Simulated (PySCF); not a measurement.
**NMR parameters of [AlBr4]-**

[AlBr4]-.

Cartesian coordinates in Å; atom numbers follow the order of the lines, from 1:
```xyz
5

Al    0.0127   -0.0200   -0.0016
Br   -0.1311   -0.0837    2.3183
Br    2.2442   -0.0212   -0.6481
Br   -1.0144    1.8966   -0.8222
Br   -1.0366   -1.8821   -0.9085
```

Total charge -1.

GIAO calculations in PySCF 2.14.0 with density-fitted response routines on the PBE0-D3(BJ)/def2-SVP structure: isolated species, non-relativistic, equivalent atoms averaged; basis pcSseg-1 (pcSseg-2 on Al).

Problem. Give the isotropic shieldings (ppm) with B3LYP, PBE, PBE0.

Solution. 
```tsv
atoms	environment	B3LYP	PBE	PBE0
Br2/Br3/Br4/Br5	bromine bonded to Al	2557	2507	2581
Al1	aluminium bonded to 4 Br	420.1	414.9	431.6
HOMO–LUMO gap (eV)	–	7.60	5.91	8.11
```

Problem. And the chemical shifts, against references computed in the same way?

Solution. 
```json
{"atoms": "Br2/Br3/Br4/Br5", "nucleus, reference": "⁷⁹Br, HBr", "B3LYP": "-12", "PBE": "45", "PBE0": "3"}
{"atoms": "Al1", "nucleus, reference": "²⁷Al, [Al(H2O)6]3+", "B3LYP": "151.0", "PBE": "145.9", "PBE0": "144.5"}
```

Problem. Which part of the shielding of Br2/Br3/Br4/Br5 depends on the functional?

Solution. Diamagnetic: B3LYP 3125, PBE 3125, PBE0 3125 ppm; paramagnetic: B3LYP -568, PBE -618, PBE0 -544 ppm. The diamagnetic part, set mainly by inner electrons, hardly moves; the paramagnetic part goes with low-lying magnetically allowed excitations and carries the spread.

Relativistic effects, spin–orbit coupling among them, are left out; they matter for Br and for the light atoms bonded to it.

Wall times with 5 atoms in the input: PBE/pcSseg-1 Al:pcSseg-2 NMR shielding, 34 s; B3LYP/pcSseg-1 Al:pcSseg-2 NMR shielding, 37 s; PBE0/pcSseg-1 Al:pcSseg-2 NMR shielding, 46 s. They ran on one thread of Arm Neoverse V1. This isn't a like-for-like benchmark. The hosts were shared with other jobs.
